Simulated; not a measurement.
**One elementary step**

Start structure (CH$_{6}$GaN, singlet), relaxed at PBE0-D4/def2-TZVP:

```tsv
atom	x (Å)	y (Å)	z (Å)
Ga1	-0.7376	0.1172	-0.0110
C2	0.9060	1.1866	-0.0761
N3	-0.5791	-1.6905	0.1112
H4	0.2984	-2.1808	0.1477
H5	-2.2043	0.6650	-0.0538
H6	1.7974	0.5586	-0.0358
H7	0.9409	1.7786	-0.9940
H8	0.9389	1.8879	0.7613
H9	-1.3603	-2.3225	0.1505
```

The step: CH₆GaN ([CH3][GaH][NH2]) → GaNH₂ ([NH][GaH]) + CH₄; bonds formed: C2–H4; bonds broken: Ga1–C2, N3–H4. Computed with an electronic-structure code (basis: def2-TZVPP and def2-QZVPP); correlated methods freeze the cores. Filled d shells of the heavier atoms are correlated. The def2 sets are not built for correlating such inner shells, so the correlated values are less sure here. Extrapolation: Hartree–Fock as exp(−7.88 √X), correlation as X^−2.97. Energies below are by CCSD(T) at an estimated basis limit (MP2 extrapolated from triple and quadruple zeta, plus CCSD(T) − MP2 in triple zeta).

Question: What are the electronic barrier and the energy of the step, from the start structure to the end structure? (An estimate is asked for; the value comes from the calculation.)

Answer: The calculation gives: Barrier 77.87 kcal/mol; step energy 50.14 kcal/mol (uphill); reverse barrier, their difference, 27.72 kcal/mol. Barrier and step energy count from the start structure, the reverse barrier from the end structure.

The saddle point: One imaginary mode of 1561i cm⁻¹.
| pair | start (Å) | saddle (Å) | end (Å) |
| --- | --- | --- | --- |
| C2–H4 | 3.43 | 1.35 | 1.09 |
| Ga1–C2 | 1.96 | 2.25 | 3.32 |
| N3–H4 | 1.01 | 1.41 | 2.72 |

Zero-point energy (harmonic, PBE0-D4): ZPE is 42.60 kcal/mol at the start and 38.75 kcal/mol at the saddle, so the barrier goes from 77.87 to 74.01 kcal/mol.

The T1 diagnostic stays at or below 0.023.

Labels in which every atom is bracketed show which atoms are joined, not bond orders.

For scale, one of the runs: CCSD(T)/def2-TZVPP, 194 basis functions, launched by `dft run in.yaml --threads 4 --pin off --events-out ev --progress --plain --max-ram 9574MiB`. Hardware: 4 CPU threads of an Arm Neoverse V2, shared host. Wall time 32 s; peak host memory 2.2 GiB.
